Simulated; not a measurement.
Two isomers of C2H4BFO2: A = `BC(F)OC=O`, B = `OC1COB1F`.

Calculated with an electronic-structure code (gas phase, PBE0-D4/def2-TZVP geometries, no zero-point term in ΔE). CBS: MP2 limit from def2 TZ/QZ plus the TZ coupled-cluster correction, frozen cores. Functionals use def2-TZVPP. B3LYP here is the variant with VWN-RPA as its local correlation; programs differ in this. One conformer a species, not always the lowest.

A:

```xyz
10

B    -0.985    0.074    1.509
C    -0.282    0.448    0.160
F     0.040    1.776    0.033
O     0.899   -0.301   -0.048
C     1.198   -0.594   -1.328
O     0.526   -0.339   -2.277
H    -1.054   -1.078    1.808
H    -1.515    0.922    2.155
H    -0.989    0.215   -0.657
H     2.161   -1.122   -1.355
```

B:

Z-matrix (Å, degrees):
```
C
C 1 1.544
B 1 2.000 2 51.3
O 1 1.461 2 94.0 3 -4.1
H 1 1.091 2 113.2 3 109.9
H 1 1.092 2 117.1 3 -118.9
O 2 1.402 1 118.2 3 -115.9
H 2 1.097 1 111.5 3 111.4
F 3 1.312 2 138.1 1 -176.2
H 7 0.960 2 109.0 1 -83.9
```

Problem. Which isomer does CCSD(T)/CBS put lower? Give the gap. (An estimate is asked.)

Solution. Computed: B, by 297.0 kJ/mol.

Problem. Give E(B) − E(A) in kJ/mol with MP2/def2-TZVPP, PBE-D4, B3LYP, CCSD/def2-TZVPP, ωB97M-V, B2PLYP, HF/def2-TZVPP. (Estimate.)

Solution. Computed: MP2/def2-TZVPP -302.7, PBE-D4 -280.4, B3LYP -272.1, CCSD/def2-TZVPP -292.9, ωB97M-V -290.5, B2PLYP -280.3, HF/def2-TZVPP -261.2. None reverses the order clearly.

Largest T1 diagnostic: 0.015.

From PBE to PBE0 (25 % exact exchange), in def2-TZVPP and without D4, E(B) − E(A) moves by −14.1 kJ/mol. In def2-TZVPP, CCSD(T) changes the Hartree–Fock value by −30.1 kJ/mol (the triples alone add +1.7 kJ/mol) and MP2 changes it by −41.6 kJ/mol.

Wall times of runs on species here (10 atoms): PBE-D4/def2-TZVPP single point (2 runs), 1.2 to 1.4 s each; PBE0-D4/def2-TZVPP single point (2 runs), 1.3 to 1.6 s each; wB97M-V/def2-TZVPP single point (2 runs), 4.3 to 5.5 s each; PBE0-D4/def2-TZVP relaxation (2 runs), 12 to 34 s each; CCSD(T)/def2-TZVPP single point (2 runs), 42 to 43 s each. They ran on 4 threads of Intel Xeon 6975P-C. The hosts were shared with other jobs. The program was a development build.
